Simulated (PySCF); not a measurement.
# The 14-electron isoelectronic series, spin-free X2C

Calculated with PySCF 2.14 from differences of total energies of unrestricted determinants, without spin-orbit coupling. Each ion has its own even-tempered basis scaled to its charge (17s12p4d4f for the first); frozen: 1s2. Ionisation energies in eV.

```
  ion      configuration     UHF     LDA     PBE    PBE0  r2SCAN  MP2 (outer shells)  CCSD (outer shells)  NIST (with spin-orbit, Breit and QED)
Os⁶²⁺  [Ne] 3s2 3p2 (3P)  6775.3  6776.1  6777.5  6777.3  6778.0              6776.0               6776.0                          7039 ± 15 (t)
Ir⁶³⁺  [Ne] 3s2 3p2 (3P)  6991.5  6992.3  6993.7  6993.5  6994.3              6992.2               6992.2                          7274 ± 19 (t)
Pt⁶⁴⁺  [Ne] 3s2 3p2 (3P)  7211.3  7212.0  7213.5  7213.3  7214.1              7212.0               7212.0                          7512 ± 24 (t)
Au⁶⁵⁺  [Ne] 3s2 3p2 (3P)  7435.0  7435.7  7437.2  7437.0  7437.8              7435.7               7435.7                          7760 ± 30 (t)
Hg⁶⁶⁺  [Ne] 3s2 3p2 (3P)  7662.6  7663.2  7664.8  7664.6  7665.4              7663.3               7663.3                          8010 ± 40 (t)
Tl⁶⁷⁺  [Ne] 3s2 3p2 (3P)  7893.9  7894.5  7896.1  7895.9  7896.7              7894.6               7894.6                          8260 ± 40 (t)
Pb⁶⁸⁺  [Ne] 3s2 3p2 (3P)  8129.1  8129.7  8131.4  8131.1  8132.0              8129.9               8129.9                          8520 ± 50 (t)
Bi⁶⁹⁺  [Ne] 3s2 3p2 (3P)  8368.2  8368.7  8370.4  8370.2  8371.1              8368.9               8368.9                          8780 ± 50 (t)
At⁷¹⁺  [Ne] 3s2 3p2 (3P)  8858.4  8858.8  8860.6  8860.4  8861.3              8859.2               8859.2                          9330 ± 60 (t)
```

Task: Interpolate the row of Po⁷⁰⁺.

Result: configuration [Ne] 3s2 3p2 (3P); UHF 8611.3; LDA 8611.8; PBE 8613.5; PBE0 8613.3; r2SCAN 8614.2; MP2 (outer shells) 8612.1; CCSD (outer shells) 8612.0; NIST (with spin-orbit, Breit and QED) 9050 ± 60 (t).

Each ion has its own basis, so a series isn't perfectly smooth.

NIST values marked (s) are semi-empirical, (t) theoretical. Open shells are high-spin determinants of the terms that Hund's rules give.

Spin-orbit coupling of the open shells is absent from the calculated values and included in NIST's; it grows fast with Z.
